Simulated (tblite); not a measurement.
Task: What does the GFN2-xTB structure of `CSC1=CC(=O)C=CC1=O` look like in three dimensions?

Result: 
```
atom  x, y, z in Å
C1     2.9605   -0.1049    0.2895
S2     1.8068    1.2870    0.1293
C3     0.2558    0.5049    0.1651
C4     0.0126   -0.8171    0.2830
C5    -1.3388   -1.3539    0.2929
O6    -1.5664   -2.5486    0.3925
C7    -2.4334   -0.3649    0.1723
C8    -2.2037    0.9444    0.0586
C9    -0.8420    1.4987    0.0444
O10   -0.6099    2.6850   -0.0564
H11    2.8185   -0.7974   -0.5343
H12    3.9555    0.3254    0.2442
H13    2.8131   -0.5971    1.2459
H14    0.8014   -1.5479    0.3744
H15   -3.4348   -0.7721    0.1829
H16   -3.0029    1.6674   -0.0283
```

Any rigid rotation of these coordinates is as good. Atoms count from 1 in this order. Of the pairs four or more bonds apart, C1···H14 is among the closest relative to their van der Waals radii: 2.60 Å, 90 % of the sum of Bondi's values. The 10 heavy atoms lie in one plane (0.002 Å rms). The C–S distances run from 1.737 Å (S2–C3, drawn single) to 1.815 Å (C1–S2, drawn single), a spread of 0.078 Å. The 6-membered ring C3–C4–C5–C7–C8–C9 has internal angles of 115.6° to 122.4°; it is planar, 0.00 Å rms from its mean plane, widest ring torsion 0°.

Bonds between heavy atoms (Å): C1–S2 1.815, S2–C3 1.737, C3=C4 1.349, C4–C5 1.454, C5=O6 1.220, C5–C7 1.480, C7=C8 1.334, C8–C9 1.470, C9=O10 1.213, C3–C9 1.486.

Computed geometry: GFN2-xTB, gas phase.

Its GFN2-xTB frequencies are all real (lowest 60 cm⁻¹). One conformer, not necessarily the lowest (C1–S2–C3–C4 0°).

Wall times with 16 atoms in the input: GFN2-xTB geometry optimisation, 0.26 s; GFN2-xTB harmonic vibrations run, 0.57 s. They ran on one thread of Arm Neoverse V2. This isn't a like-for-like benchmark. The hosts were shared with other jobs, which can slow a run.
